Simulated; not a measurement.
**Ligand exchange: C2H6O + C2H7BS → C2H6S + C2H7BO**

Species: C2H6O (ethanol) `CCO`, singlet; C2H7BS `CCBS`, singlet; C2H6S (ethanethiol) `CCS`, singlet; C2H7BO `CCBO`, singlet. The partners trade OH for SH: C–OH and B–SH bonds give way to C–SH and B–OH.

Shapes, held fixed at every level: PBE0-D4/def2-TZVP. Flexible molecules stand in one conformer, not always the lowest. Programs: an electronic-structure code. The zero-point and thermal change to 298 K, harmonic and unscaled (PBE0-D4/def2-TZVP), is -0.2 kJ/mol.

Question: Estimate ΔH(298 K) of this reaction.

Answer: The highest level, CCSD(T)/CBS estimate, gives ΔH(298 K) = -81.2 kJ/mol; the levels span -81.4 to -74.9. The column of differences is taken from that level and isn't an error. No measured value is set beside it here. The CBS estimate extrapolates MP2 from def2-TZVPP and def2-QZVPP and adds CCSD(T) − MP2 in the triple-zeta set, cores frozen.

```tsv
level	kind	ΔH(298 K) (kJ/mol)	less CCSD(T)/CBS estimate
SPW92/def2-TZVPP	LDA	-74.9	+6.3
B3LYP-D4/def2-TZVPP	global hybrid	-79.0	+2.2
BHLYP-D4/def2-TZVPP	global hybrid	-80.9	+0.3
r2SCAN0-D4/def2-TZVPP	global hybrid	-77.4	+3.8
wB97M-V/def2-TZVPP	range-separated hybrid	-81.4	-0.2
wB97X-V/def2-TZVPP	range-separated hybrid	-78.2	+3.0
CCSD/def2-TZVPP	coupled cluster or CI	-80.0	+1.2
CCSD(T)/CBS estimate	coupled cluster or CI	-81.2	0.0
```

Time and hardware: 32 of the runs behind this (inputs of 9 to 11 atoms) took 0.95 s to 4.3 min of wall time each (median 6 s), on 2 to 4 threads of Intel Xeon Platinum 8259CL (where recorded), plus one NVIDIA H100 GPU for one of the runs. Some hosts and some GPUs were shared, and the program was a development build.
